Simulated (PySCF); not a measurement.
# C₆ coefficients of unlike pairs at TPSSh

Calculated with PySCF 2.14 from the dipole response of each species, C₆(A,B) = (3/π) ∫ α_A(iu) α_B(iu) du, in atomic units, from isotropic polarisabilities. For ions this is the dispersion term alone; charge-induced terms of lower order in 1/R come first.

```tsv
species	configuration	basis	relativity	α (bohr³)	C₆ (like pair)
V²⁺	[Ar] 3d3 (4F)	x2c-TZVPPall with one added diffuse shell each of s, p, d, f type (7s6p5d3f1g)	spin-free X2C	4.705	14.10
Ba	[Xe] 6s2 (1S)	def2-QZVPPD with the def2 core potential (46 electrons) (7s5p3d2f1g)	core potential	308.4	6519
At⁻	[Rn] (1S)	aug-cc-pVQZ-PP with one added diffuse shell each of s, p, d, f, g type with ECP60MDF (8s8p6d4f3g)	core potential	91.57	1441
B⁺	[He] 2s2 (1S)	aug-cc-pwCVQZ (9s8p6d4f2g)	none	10.88	30.43
```

Estimate C₆ for B⁺ with V²⁺.

The integral gives 18.29. The combination rule 2 C_A C_B / (C_A α_B/α_A + C_B α_A/α_B) gives 18.75 and the geometric mean 20.71.

No spin-orbit coupling is included.

The other pairs:

| pair | C₆ |
| --- | --- |
| B⁺, At⁻ | 207.5 |
| Ba, V²⁺ | 192.1 |
| B⁺, Ba | 375.8 |
| At⁻, Ba | 2777 |
| At⁻, V²⁺ | 122.0 |
